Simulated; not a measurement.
Steps of a relaxation of CH5AlClFOSi, SMILES `O[Si](F)([AlH2])CCl` with RKS PBE0-D4/def2-TZVP.

```sh
$ dft run in.yaml --threads 4 --pin off --events-out ev --progress --plain --max-ram 10444MiB
```

```yaml
crystal:
  periodic: [false, false, false]
  atoms:
    - {symbol: O, position_ang: [-0.281786, 2.183290, 0.463096]}
    - {symbol: Si, position_ang: [-0.587700, 0.593546, 0.028956]}
    - {symbol: F, position_ang: [-2.207384, 0.330808, 0.236608]}
    - {symbol: Al, position_ang: [0.498830, -0.424438, -1.932570]}
    - {symbol: C, position_ang: [0.238609, -0.647269, 1.288775]}
    - {symbol: Cl, position_ang: [0.966430, -1.921916, 0.164776]}
    - {symbol: H, position_ang: [-0.824056, 2.546497, 1.187812]}
    - {symbol: H, position_ang: [-0.344365, -1.383248, -2.899979]}
    - {symbol: H, position_ang: [1.958656, 0.092313, -2.345222]}
    - {symbol: H, position_ang: [-0.443216, -1.194813, 1.968521]}
    - {symbol: H, position_ang: [1.091281, -0.231569, 1.859726]}
basis:
  gaussian: {orbitals: def2-TZVP}
hamiltonian: {xc: pbe0, dispersion: d4}
relax: {f_tol: 0.005, max_steps: 150}
```

Positions (Å) and forces (eV/Å) along the path, 8 of 8 steps:

```xyz
11
step=1 energy=-32869.5643 eV
O    -0.282    2.183    0.463   -0.637   -0.758    0.319
Si   -0.588    0.594    0.029   -0.678    0.402    0.509
F    -2.207    0.331    0.237    1.177    0.236   -0.092
Al    0.499   -0.424   -1.933    0.052   -0.070   -0.096
C     0.239   -0.647    1.289    0.049   -0.065    0.214
Cl    0.966   -1.922    0.165   -0.237    0.458    0.195
H    -0.824    2.546    1.188    0.397   -0.262   -0.544
H    -0.344   -1.383   -2.900    0.114    0.111    0.133
H     1.959    0.092   -2.345   -0.175   -0.078    0.072
H    -0.443   -1.195    1.969    0.364    0.263   -0.386
H     1.091   -0.232    1.860   -0.426   -0.237   -0.324
11
step=2 energy=-32869.6250 eV
O    -0.279    2.158    0.468   -0.265   -0.503   -0.008
Si   -0.583    0.587    0.025   -0.548    0.381    0.446
F    -2.184    0.333    0.256    0.702    0.137   -0.124
Al    0.495   -0.421   -1.938    0.022   -0.052    0.052
C     0.230   -0.631    1.289    0.098   -0.110   -0.141
Cl    0.950   -1.879    0.152   -0.062    0.108    0.121
H    -0.820    2.515    1.183    0.120   -0.036   -0.153
H    -0.334   -1.385   -2.890    0.012    0.020    0.010
H     1.952    0.078   -2.329   -0.027   -0.002    0.002
H    -0.441   -1.185    1.953    0.090    0.105   -0.116
H     1.078   -0.227    1.851   -0.141   -0.048   -0.089
11
step=3 energy=-32869.6446 eV
O    -0.289    2.150    0.477    0.020   -0.143   -0.053
Si   -0.585    0.597    0.035   -0.083    0.036   -0.065
F    -2.165    0.349    0.254    0.069    0.011    0.002
Al    0.494   -0.430   -1.913   -0.009    0.030    0.000
C     0.236   -0.631    1.264    0.060   -0.109   -0.091
Cl    0.953   -1.886    0.149   -0.054    0.086    0.022
H    -0.831    2.510    1.180   -0.043    0.113    0.081
H    -0.333   -1.384   -2.867   -0.021   -0.039   -0.039
H     1.944    0.073   -2.307    0.056    0.006   -0.023
H    -0.435   -1.174    1.924   -0.066   -0.041    0.093
H     1.076   -0.229    1.823    0.069    0.049    0.072
11
step=4 energy=-32869.6470 eV
O    -0.288    2.145    0.475   -0.035   -0.041    0.034
Si   -0.588    0.592    0.037    0.017    0.021   -0.047
F    -2.166    0.348    0.260   -0.015   -0.009   -0.002
Al    0.495   -0.425   -1.920   -0.013    0.010    0.014
C     0.235   -0.634    1.273    0.033   -0.054   -0.058
Cl    0.945   -1.880    0.148   -0.011    0.014    0.033
H    -0.831    2.514    1.175    0.020    0.059   -0.003
H    -0.329   -1.384   -2.878   -0.003   -0.007   -0.007
H     1.949    0.073   -2.318    0.007    0.002    0.001
H    -0.435   -1.177    1.937   -0.007   -0.006    0.019
H     1.077   -0.229    1.831    0.008    0.011    0.016
11
step=5 energy=-32869.6471 eV
O    -0.285    2.139    0.501    0.110   -0.050   -0.156
Si   -0.584    0.596    0.037   -0.003   -0.018    0.035
F    -2.162    0.348    0.257   -0.012   -0.004   -0.018
Al    0.495   -0.429   -1.924   -0.010    0.031    0.043
C     0.238   -0.634    1.270    0.038   -0.040   -0.055
Cl    0.943   -1.884    0.147   -0.014    0.009    0.011
H    -0.847    2.531    1.169   -0.102    0.082    0.122
H    -0.329   -1.389   -2.881   -0.007   -0.004   -0.004
H     1.949    0.070   -2.320    0.012   -0.001   -0.004
H    -0.435   -1.172    1.936   -0.006   -0.016    0.021
H     1.082   -0.232    1.828   -0.007    0.012    0.004
11
step=6 energy=-32869.6481 eV
O    -0.286    2.141    0.488    0.000   -0.022   -0.016
Si   -0.587    0.593    0.039    0.011    0.003    0.010
F    -2.166    0.347    0.259   -0.004   -0.005   -0.006
Al    0.495   -0.425   -1.920   -0.005    0.005    0.010
C     0.238   -0.639    1.270    0.009   -0.017   -0.010
Cl    0.943   -1.885    0.148   -0.005    0.006    0.004
H    -0.841    2.534    1.165   -0.002    0.021    0.010
H    -0.329   -1.384   -2.879    0.001    0.002   -0.001
H     1.950    0.072   -2.317   -0.002   -0.001    0.002
H    -0.432   -1.179    1.939    0.005    0.005    0.000
H     1.081   -0.233    1.828   -0.009    0.002   -0.003
11
step=7 energy=-32869.6483 eV
O    -0.290    2.140    0.484   -0.006   -0.003    0.005
Si   -0.590    0.590    0.041    0.007    0.001   -0.005
F    -2.168    0.341    0.260    0.005   -0.002   -0.001
Al    0.494   -0.424   -1.918    0.000    0.005    0.002
C     0.239   -0.640    1.270   -0.001    0.001    0.003
Cl    0.938   -1.889    0.147   -0.006    0.001    0.004
H    -0.839    2.540    1.162    0.004    0.001   -0.005
H    -0.329   -1.376   -2.885   -0.001   -0.002   -0.001
H     1.953    0.068   -2.308   -0.003    0.002    0.002
H    -0.427   -1.177    1.944   -0.003   -0.007    0.000
H     1.084   -0.232    1.824    0.003    0.003   -0.005
11
step=8 energy=-32869.6483 eV
O    -0.290    2.139    0.483   -0.002    0.002    0.005
Si   -0.590    0.589    0.041   -0.001   -0.001   -0.004
F    -2.168    0.340    0.260    0.000    0.000    0.002
Al    0.493   -0.423   -1.918    0.000    0.004    0.003
C     0.240   -0.641    1.270   -0.002    0.004    0.004
Cl    0.934   -1.891    0.147    0.001   -0.005   -0.002
H    -0.838    2.543    1.160    0.003   -0.004   -0.004
H    -0.328   -1.376   -2.886    0.001    0.000    0.000
H     1.952    0.072   -2.304   -0.001   -0.001   -0.001
H    -0.426   -1.177    1.947    0.000    0.001    0.000
H     1.086   -0.232    1.821    0.001    0.000   -0.001
```

Run time 40 s (4 threads of a server CPU on a shared host); peak host memory 0.79 GiB.

Hardware for the timed runs behind this: 4 threads of Arm Neoverse V1 (where recorded). Some machines were shared with other jobs. The program was a development build.
